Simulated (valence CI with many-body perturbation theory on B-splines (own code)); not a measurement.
Es48+: calculated level list

Computed by configuration interaction combined with many-body perturbation theory (CI+MBPT): five valence electrons over a frozen Dirac-Fock core [Kr] 4d10, radial functions for each j: 7 s, 7 p, 7 d, 7 f, 4 g, 2 h, with the one-electron correlation potential Σ1, the two-electron term Σ2, the three-electron term Σ3, Breit, model QED; selected CI, second order for the rest, scaled by the run's own slope (own B-spline code, finite nucleus).

No measured spectrum was set against this ion. As an estimate, large intervals hold to a few tenths of a per cent, small ones and those within an open d or f shell to about a per cent. Among the levels kept, up to 920 cm⁻¹ of a level comes from second order outside the variational space, and about a tenth of that is noise between levels of different J, which matters for small intervals. Only levels of the ground parity were solved; by the run's estimate the other parity begins above the list, which can be wrong where configurations are misplaced.

Levels 136 to 180 of 194, with energies above the lowest level, (4f5/2^5) J=5/2. "Leading %" is the weight of the configuration and term that name the level; weights of strongly mixed levels are sums over their largest components and can fall short. In the jj column 3d3/2^4 stands for four electrons in 3d with j = 3/2.

```tsv
No.	Configuration	Term	J	E (eV)	Leading %	g	Second component	Leading jj
136	4f⁵	²L°	15/2	86.84	44	1.059	39 % 4f⁵ ⁴I°	4f5/2^2 4f7/2^3 (79 %)
137	4f⁵	²G°	7/2	87.14	46	0.980	15 % 4f⁵ ⁴F°	4f5/2^2 4f7/2^3 (83 %)
138	4f⁵	²P°	1/2	87.22	42	0.555	41 % 4f⁵ ⁴D°	4f5/2 4f7/2^4 (57 %)
139	4f⁵	⁴F°	3/2	87.25	44	0.969	19 % 4f⁵ ⁴D°	4f5/2^2 4f7/2^3 (90 %)
140	4f⁵	²G°	7/2	87.33	28	1.006	21 % 4f⁵ ⁴G°	4f5/2 4f7/2^4 (68 %)
141	4f⁵	²H°	9/2	87.37	43	1.046	25 % 4f⁵ ⁴F°	4f5/2^2 4f7/2^3 (67 %)
142	4f⁵	²M°	19/2	87.62	46	1.071	34 % 4f⁵ ⁴L°	4f5/2 4f7/2^4 (98 %)
143	4f⁵	²N°	21/2	87.86	53	1.047	27 % 4f⁵ ⁴M°	4f5/2 4f7/2^4 (98 %)
144	4f⁵	²I°	11/2	88.32	28	1.094	28 % 4f⁵ ⁴G°	4f5/2 4f7/2^4 (56 %)
145	4f⁵	²H°	9/2	88.44	26	1.071	23 % 4f⁵ ⁴F°	4f5/2 4f7/2^4 (61 %)
146	4f⁵	⁴G°	11/2	88.70	42	1.103	28 % 4f⁵ ²I°	4f5/2^2 4f7/2^3 (68 %)
147	4f⁵	²I°	13/2	88.99	46	1.030	34 % 4f⁵ ²K°	4f5/2^2 4f7/2^3 (65 %)
148	4f⁵	⁴G°	5/2	89.01	29	1.029	23 % 4f⁵ ⁴D°	4f5/2^2 4f7/2^3 (80 %)
149	4f⁵	²G°	7/2	89.32	35	1.070	32 % 4f⁵ ²F°	4f5/2^2 4f7/2^3 (50 %)
150	4f⁵	²K°	15/2	90.92	55	1.058	22 % 4f⁵ ⁴I°	4f5/2 4f7/2^4 (58 %)
151	4f⁵	²H°	9/2	91.65	42	1.021	27 % 4f⁵ ²G°	4f5/2^2 4f7/2^3 (53 %)
152	4f⁵	⁴F°	5/2	91.91	37	1.153	25 % 4f⁵ ⁴D°	4f5/2 4f7/2^4 (69 %)
153	4f⁵	²I°	13/2	91.98	46	1.069	23 % 4f⁵ ⁴H°	4f5/2 4f7/2^4 (79 %)
154	4f⁵	⁴G°	11/2	92.43	35	1.083	23 % 4f⁵ ²I°	4f5/2 4f7/2^4 (75 %)
155	4f⁵	²D°	3/2	92.44	31	1.056	22 % 4f⁵ ²P°	4f5/2 4f7/2^4 (80 %)
156	4f⁵	²H°	9/2	93.34	36	1.014	28 % 4f⁵ ²G°	4f5/2 4f7/2^4 (87 %)
157	4f⁵	²G°	7/2	93.76	33	1.007	28 % 4f⁵ ²F°	4f5/2^2 4f7/2^3 (71 %)
158	4f⁵	²F°	5/2	94.24	56	0.959	25 % 4f⁵ ²D°	4f5/2 4f7/2^4 (71 %)
159	4f⁵	²F°	7/2	95.02	40	1.076	18 % 4f⁵ ²G°	4f5/2 4f7/2^4 (56 %)
160	4f⁵	²D°	3/2	95.23	27	1.326	24 % 4f⁵ ²P°	4f5/2 4f7/2^4 (87 %)
161	4f⁵	²P°	1/2	95.50	54	0.486	40 % 4f⁵ ⁴D°	4f5/2^2 4f7/2^3 (57 %)
162	4f⁵	²F°	5/2	95.52	56	0.963	28 % 4f⁵ ²D°	4f5/2 4f7/2^4 (45 %)
163	4f⁵	²K°	15/2	96.41	66	1.035	26 % 4f⁵ ²L°	4f5/2^2 4f7/2^3 (58 %)
164	4f⁵	²P°	3/2	97.17	34	1.143	33 % 4f⁵ ²D°	4f5/2^2 4f7/2^3 (51 %)
165	4f⁵	²F°	5/2	97.67	28	1.089	24 % 4f⁵ ⁴G°	4f5/2 4f7/2^4 (79 %)
166	4f⁵	²H°	11/2	97.76	50	1.055	23 % 4f⁵ ²I°	4f5/2 4f7/2^4 (90 %)
167	4f⁵	²G°	9/2	98.00	37	1.006	33 % 4f⁵ ²H°	4f5/2 4f7/2^4 (48 %)
168	4f⁵	⁴I°	13/2	98.99	32	1.061	24 % 4f⁵ ²I°	4f5/2 4f7/2^4 (86 %)
169	4f⁵	²G°	9/2	100.05	44	1.046	33 % 4f⁵ ²H°	4f5/2^2 4f7/2^3 (78 %)
170	4f⁵	²H°	11/2	100.16	56	1.074	19 % 4f⁵ ²I°	4f5/2^2 4f7/2^3 (57 %)
171	4f⁵	²G°	7/2	100.30	25	1.126	23 % 4f⁵ ⁴D°	4f5/2 4f7/2^4 (84 %)
172	4f⁵	²H°	11/2	102.98	53	1.054	26 % 4f⁵ ²I°	4f5/2 4f7/2^4 (69 %)
173	4f⁵	⁴D°	7/2	103.41	26	1.121	20 % 4f⁵ ²G°	4f5/2 4f7/2^4 (78 %)
174	4f⁵	²L°	17/2	103.70	59	1.043	24 % 4f⁵ ²M°	4f5/2 4f7/2^4 (94 %)
175	4f⁵	²P°	3/2	103.83	58	1.094	37 % 4f⁵ ²D°	4f5/2^2 4f7/2^3 (79 %)
176	4f⁵	²I°	13/2	104.57	52	1.053	27 % 4f⁵ ²K°	4f5/2 4f7/2^4 (94 %)
177	4f⁵	²G°	9/2	104.95	28	1.145	28 % 4f⁵ ⁴G°	4f5/2 4f7/2^4 (90 %)
178	4f⁵	²K°	15/2	105.33	56	1.055	20 % 4f⁵ ²L°	4f5/2 4f7/2^4 (72 %)
179	4f⁵	²F°	5/2	107.34	50	1.022	36 % 4f⁵ ²D°	4f5/2 4f7/2^4 (55 %)
180	4f⁵	⁴F°	3/2	107.37	29	0.989	25 % 4f⁵ ²D°	4f5/2 4f7/2^4 (88 %)
```

Where two levels of one J and parity lie close, their mixing, g and order are uncertain.

Cost: the run behind this needed 5.1 min on one thread of Intel Xeon at 2.3 GHz. The host was shared with other jobs, which can slow a run.
